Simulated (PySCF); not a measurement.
**Correlation energy of Nb (niobium, neutral)**

[Kr] 4d5, high-spin 6S determinant (an excited configuration). All numbers are calculated (PySCF 2.14, scalar relativity by spin-free X2C-1e, in ANO-RCC-VTZP (7s6p4d2f1g, 68 functions)). Frozen: [Ar] 3d10; 13 electrons correlated.

```csv
level,correlation energy (mhartree)
CCSD,-353.10
(T),-11.26
CCSD(T),-364.36
```

Diagnostics: T1 = 0.0069, D1 = 0.0133, largest double amplitude 0.032.

Cost of the coupled-cluster step: 13 s of wall time on 1 thread of Neoverse-N1 (shared host), for 13 correlated electrons.

Iterations:

```
CC2 = 0
CCSD nocc = (np.int64(9), np.int64(4)), nmo = (54, 54)
frozen orbitals [[0, 1, 2, 3, 4, 5, 6, 7, 8, 9, 10, 11, 12, 13], [0, 1, 2, 3, 4, 5, 6, 7, 8, 9, 10, 11, 12, 13]]
max_cycle = 100
direct = 0
conv_tol = 1e-08
conv_tol_normt = 1e-06
diis_space = 8
diis_start_cycle = 0
Init t2, MP2 energy = -0.346163822351796
Init E_corr(UCCSD) = -0.346163822406934
cycle = 1  E_corr(UCCSD) = -0.347509940277379  dE = -0.00134611787  norm(t1,t2) = 0.0448711
cycle = 2  E_corr(UCCSD) = -0.352344844592136  dE = -0.00483490431  norm(t1,t2) = 0.013114
cycle = 3  E_corr(UCCSD) = -0.352769506128579  dE = -0.000424661536  norm(t1,t2) = 0.00657929
cycle = 4  E_corr(UCCSD) = -0.353161943174202  dE = -0.000392437046  norm(t1,t2) = 0.0024735
cycle = 5  E_corr(UCCSD) = -0.353119267514453  dE = 4.26756597e-05  norm(t1,t2) = 0.000446683
cycle = 6  E_corr(UCCSD) = -0.353099300173304  dE = 1.99673411e-05  norm(t1,t2) = 6.39841e-05
cycle = 7  E_corr(UCCSD) = -0.353102672590653  dE = -3.37241735e-06  norm(t1,t2) = 1.54803e-05
cycle = 8  E_corr(UCCSD) = -0.353102751895032  dE = -7.93043794e-08  norm(t1,t2) = 2.14755e-06
cycle = 9  E_corr(UCCSD) = -0.353102679207959  dE = 7.26870733e-08  norm(t1,t2) = 6.29755e-07
cycle = 10  E_corr(UCCSD) = -0.353102679879682  dE = -6.71723011e-10  norm(t1,t2) = 1.51352e-07
UCCSD converged
E(UCCSD) = -3817.419168598802  E_corr = -0.3531026798796821
UCCSD(T) correction = -0.0112567709414617
```
